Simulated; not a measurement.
All-electron atom: Og I in [Rn] 5f14 6d10 7s2 7p5 6f1 (a chosen configuration; the ground configuration is not known). All-electron calculation, scalar-relativistic Kohn-Sham, SOGGA, spin-polarised, spherical densities, point nucleus; open shells are filled with parallel spins first (spin-orbit coupling, left out, can overturn this in heavy ions). Program: a radial shooting solver on a logarithmic mesh with Libxc functionals.

Radial electron density D(r) = 4 pi r^2 rho(r):

```
   r/bohr * D(r) (the largest magnitude, 249, reaches the edge; | marks zero)
0.0004264 |          *
 0.000616 |              *
0.0008972 |                    *
 0.001296 |                          *
 0.001873 |                                 *
 0.002728 |                                       *
 0.003941 |                                          *
 0.005695 |                                         *
 0.008294 |                                   *
  0.01198 |                                  *
  0.01731 |                                          *
  0.02522 |                                                      *
  0.03644 |                                                  *
  0.05307 |                                           *
  0.07667 |                                                      *
   0.1108 |                                              *
   0.1613 |                                        *
   0.2331 |                                      *
   0.3368 |                  *
   0.4906 |                  *
   0.7088 |         *
    1.024 |     *
    1.492 |  *
    2.155 |*
    3.114 *
    4.535 *
    6.552 *
    9.467 *
    13.79 *
    19.92 *
    28.78 *
```

D(r) has 6 maxima, at r = 0.00417, 0.0280, 0.0837, 0.195, 0.446, 16.6 bohr, and minima at 0.0108, 0.0502, 0.142, 0.368, 7.04 bohr, inside which lie 1.75, 10.31, 30.19, 62.97, 117.02 electrons.

The calculation behind this needed 0.78 s (wall time) on one thread (processor not recorded).
